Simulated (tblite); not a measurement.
Compound: C7H10F (doublet state).
SMILES with atom numbers: `[CH2:1]=[C:2]1[CH:3][CH2:4][CH2:5][C@@H:6]([F:7])[CH2:8]1` (hydrogens: H9, H10 on C1; H11 on C3; H12, H13 on C4; H14, H15 on C5; H16 on C6; H17, H18 on C8)
Bond orders are those of one Lewis drawing.

Computed with GFN2-xTB (tblite), gas phase: L-BFGS steps from a force-field or distance-geometry start until the largest atomic force falls under 0.01 eV/Å.

Step 37: E = -673.6798 eV
```
atom  x, y, z in Å  |  force x, y, z in eV/Å
C1      2.5649    0.1296    0.2439   -0.218  -0.021  -0.099
C2      1.1948   -0.0092    0.1791    0.055  -0.043  -0.057
C3      0.5960   -1.2260   -0.0868    0.076  -0.185  -0.017
C4     -0.8561   -1.4412   -0.3352    0.083   0.022  -0.007
C5     -1.7119   -0.2208   -0.0116    0.006   0.080   0.044
C6     -1.0050    1.0881   -0.3419    0.091   0.000   0.050
F7     -1.8261    2.1298    0.0760    0.059  -0.027  -0.193
C8      0.3149    1.1939    0.4091    0.028  -0.002   0.033
H9      3.0139    1.1052    0.3293    0.031  -0.171   0.123
H10     3.2054   -0.7320    0.1337   -0.037   0.198   0.014
H11     1.2303   -2.1012   -0.1763   -0.085   0.103  -0.061
H12    -1.2027   -2.2921    0.2621    0.003  -0.007  -0.033
H13    -1.0057   -1.7341   -1.3842    0.108   0.044   0.019
H14    -2.6568   -0.2514   -0.5556   -0.050  -0.074   0.071
H15    -1.9234   -0.2150    1.0587   -0.092   0.067   0.025
H16    -0.8558    1.2187   -1.4240   -0.084  -0.017   0.095
H17     0.8426    2.1092    0.1372   -0.047   0.013  -0.027
H18     0.0719    1.2544    1.4750    0.072   0.021   0.020
```

Step 38: E = -673.6868 eV
```
atom  x, y, z in Å  |  force x, y, z in eV/Å
C1      2.5626    0.1285    0.2481   -0.083   0.028  -0.115
C2      1.1980   -0.0081    0.1692   -0.144  -0.083   0.001
C3      0.5978   -1.2257   -0.0957   -0.023  -0.034   0.025
C4     -0.8561   -1.4397   -0.3325    0.037   0.002  -0.023
C5     -1.7121   -0.2182   -0.0059    0.009  -0.004   0.029
C6     -1.0026    1.0875   -0.3422    0.015  -0.052   0.035
F7     -1.8240    2.1303    0.0680    0.060   0.017  -0.174
C8      0.3174    1.1922    0.4069    0.002   0.014   0.013
H9      3.0103    1.1015    0.3461    0.059  -0.104   0.124
H10     3.2056   -0.7277    0.1358    0.010   0.112   0.006
H11     1.2327   -2.0926   -0.1889    0.002  -0.067  -0.080
H12    -1.2111   -2.2888    0.2658    0.076   0.017  -0.067
H13    -1.0089   -1.7306   -1.3836    0.095   0.048   0.072
H14    -2.6559   -0.2621   -0.5527   -0.032  -0.010   0.102
H15    -1.9259   -0.2100    1.0658   -0.066   0.060  -0.040
H16    -0.8562    1.2087   -1.4262   -0.064  -0.003   0.106
H17     0.8380    2.1102    0.1366    0.003   0.050  -0.048
H18     0.0818    1.2507    1.4739    0.043   0.008   0.035
```

**Question.** Estimate the geometry and energy of step 39. (The exact step hangs on the optimiser's Hessian estimate; all steps are aligned on step 38, rigid shifts and turns removed.)

**Answer.** E = -673.6920 eV, largest force 0.215 eV/Å
```
atom  x, y, z in Å  |  force x, y, z in eV/Å
C1      2.5605    0.1283    0.2513    0.015   0.033  -0.113
C2      1.1991   -0.0081    0.1616   -0.206  -0.051   0.036
C3      0.5991   -1.2247   -0.1046   -0.038  -0.060   0.026
C4     -0.8564   -1.4381   -0.3300    0.014   0.008  -0.006
C5     -1.7137   -0.2163   -0.0010    0.029  -0.068   0.012
C6     -1.0012    1.0855   -0.3413   -0.038  -0.064   0.014
F7     -1.8204    2.1317    0.0595    0.038   0.058  -0.137
C8      0.3196    1.1913    0.4043   -0.022   0.023   0.013
H9      3.0096    1.0971    0.3648    0.062  -0.035   0.119
H10     3.2074   -0.7227    0.1392    0.032   0.042  -0.004
H11     1.2372   -2.0887   -0.2052   -0.021  -0.073  -0.076
H12    -1.2124   -2.2856    0.2702    0.102   0.011  -0.070
H13    -1.0150   -1.7277   -1.3800    0.087   0.034   0.059
H14    -2.6560   -0.2685   -0.5498   -0.033   0.030   0.100
H15    -1.9322   -0.2057    1.0694   -0.043   0.051  -0.033
H16    -0.8588    1.1988   -1.4256   -0.031   0.004   0.069
H17     0.8341    2.1121    0.1334    0.030   0.048  -0.055
H18     0.0907    1.2475    1.4722    0.021   0.010   0.049
```

The energy changes by -0.0052 eV. The first-order estimate −F·Δx gives -0.0068 eV and the mean of the old and new forces, exact on a quadratic surface, -0.0052 eV. The step makes an angle of 67° with the force vector and moves no atom by more than 0.019 Å.

What follows is the cost of the whole relaxation. Hardware: one thread of an Arm Neoverse V2, no GPU, shared host with 96 logical CPUs at a one-minute load of 58. Cost: 0.45 s.
